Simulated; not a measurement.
Si₂F₂. The state is a singlet with charge 0. Geometry relaxed at B3LYP-D4/def2-TZVP.

Cartesian coordinates in Å:
```
Si 0.788 -0.959 -0.645
Si -1.258 0.550 -0.282
F 1.760 0.332 -0.362
F -1.291 0.077 1.289
```

The restricted singlet is unstable towards broken spin symmetry at other levels; at B3LYP-D4/def2-TZVP this wasn't settled. At PBE0-D4/def2-TZVP a triplet of charge 0 lies 0.52 eV below the restricted singlet, each at its own geometry. The structure comes from a short search, and lower isomers may exist.

(1) Estimate the harmonic wavenumbers at RKS B3LYP-D4/def2-TZVP (unscaled). Is this a minimum?

## Answers

(1) 48, 99, 110, 337, 776, 790 cm⁻¹. Yes, no mode is imaginary beyond noise. Zero-point energy 12.9 kJ/mol. Run time 19 s (4 threads of Arm Neoverse V1 on a shared host).
